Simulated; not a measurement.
NbCpOF2 (C₅H₅F₂NbO). Total charge 0; singlet. Geometry PBE0-D4/def2-SVP, basis def2-TZVP.

```tsv
run	HOMO (eV)	LUMO (eV)
A	-6.58	-2.79
B	-7.72	-1.91
C	-7.33	-2.29
D	-8.96	-0.83
```

In the def2 sets Nb takes a core potential; there is no spin–orbit coupling. HSE06 is defined as in plane-wave codes, on full-range PBE exchange.

Q: The runs used CAM-B3LYP, HSE06, PBE, PBE0. Estimate which is which.

A: A PBE (0 % exact exchange); B PBE0 (25 % exact exchange); C HSE06 (range-separated); D CAM-B3LYP (range-separated). Exact exchange lowers occupied and raises empty levels; among semilocal functionals meta-GGAs tend to open the gap a little, and such runs are hard to tell apart. The gap grows from 3.79 eV (PBE) to 8.13 eV (CAM-B3LYP).

Time and hardware: 4 timed runs behind this (inputs of 14 atoms) took 2.9 to 8.5 s of wall time each, on one NVIDIA H100 GPU, with 2 threads of AMD EPYC 7R13. The hosts and some GPUs were shared, and the program was a development build.
